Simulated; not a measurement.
Species: the plutonium ion Pu13+. Configuration: [Hg] 6p1. All-electron calculation, scalar-relativistic Kohn-Sham, LB94 model potential, spin-polarised, spherical densities, finite nucleus; open shells are filled with parallel spins first (spin-orbit coupling, left out, can overturn this in heavy ions); Fermi nuclear charge, rms radius 5.8948 fm. Program: a radial shooting solver on a logarithmic mesh with Libxc functionals.

Normalised radial functions P(r) = r R(r), r in bohr:

| r | 6s down | 5f down |
|---|---|---|
| 0.000534 | 0.0584 | 0.0000 |
| 0.000816 | 0.0772 | 0.0000 |
| 0.001257 | 0.1004 | 0.0000 |
| 0.001921 | 0.1260 | 0.0000 |
| 0.002958 | 0.1507 | 0.0000 |
| 0.004521 | 0.1647 | 0.0000 |
| 0.006963 | 0.1518 | 0.0001 |
| 0.01064 | 0.0904 | 0.0002 |
| 0.01626 | -0.0328 | 0.0011 |
| 0.02504 | -0.1873 | 0.0047 |
| 0.03827 | -0.2398 | 0.0185 |
| 0.05895 | -0.0283 | 0.0658 |
| 0.09007 | 0.3072 | 0.1890 |
| 0.1387 | 0.1691 | 0.4195 |
| 0.212 | -0.4198 | 0.6036 |
| 0.324 | -0.1323 | 0.3810 |
| 0.499 | 0.6778 | -0.3922 |
| 0.7625 | -0.1463 | -1.0653 |
| 1.175 | -1.1354 | -0.9403 |
| 1.795 | -0.5398 | -0.3328 |
| 2.765 | -0.0447 | -0.0309 |
| 4.224 | -0.0004 | -0.0004 |

6s down: eigenvalue -250.68 eV, 5 radial nodes at r = 0.0148, 0.0610, 0.157, 0.343, 0.731 bohr, <r> = 1.22 bohr, 90 % of the charge inside 1.69 bohr. 5f down (empty): eigenvalue -213.55 eV, 1 radial node at r = 0.411 bohr, <r> = 0.992 bohr, 90 % of the charge inside 1.46 bohr.

The calculation behind this took 0.63 s of wall time on one thread (processor not recorded).
